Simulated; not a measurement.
Fr-, configuration [Rn] 7s2. Method: scalar-relativistic Kohn-Sham, LDA (Slater exchange, VWN5 correlation), spin-unpolarised, spherical densities, finite nucleus; Fermi nuclear charge, rms radius 5.6951 fm; hard spherical wall at 7 bohr; computed with a radial shooting solver on a logarithmic mesh with Libxc functionals.

Unscreened Slater integrals over Kohn-Sham orbitals (hartree). Empty in this configuration: 6d.

F0(7s,7s): 0.21696
F0(7s,6p): 0.25343
G1(7s,6p): 0.035239
F0(7s,6s): 0.26201
G0(7s,6s): 0.012585
F0(7s,5d): 0.27334
G2(7s,5d): 0.010935
F0(7s,6d): 0.22475
G2(7s,6d): 0.11214
F0(6p,6p): 0.39215
F2(6p,6p): 0.21028
F0(6p,6s): 0.43778
G1(6p,6s): 0.26516
F0(6p,5d): 0.48720
F2(6p,5d): 0.15219
G1(6p,5d): 0.049087
G3(6p,5d): 0.044531
F0(6p,6d): 0.27684
F2(6p,6d): 0.11735
G1(6p,6d): 0.11546
G3(6p,6d): 0.071058
F0(6s,6s): 0.51008
F0(6s,5d): 0.60426
G2(6s,5d): 0.11181
F0(6s,6d): 0.28704
G2(6s,6d): 0.043191
F0(5d,5d): 0.86980
F2(5d,5d): 0.45948
F4(5d,5d): 0.31061
F0(5d,6d): 0.29660
F2(5d,6d): 0.045657
F4(5d,6d): 0.016315
G0(5d,6d): 0.0071104
G2(5d,6d): 0.0089549
G4(5d,6d): 0.0074578
F0(6d,6d): 0.23626
F2(6d,6d): 0.13276
F4(6d,6d): 0.089844

Run time: the calculation behind this needed 0.2 s on one thread (processor not recorded).
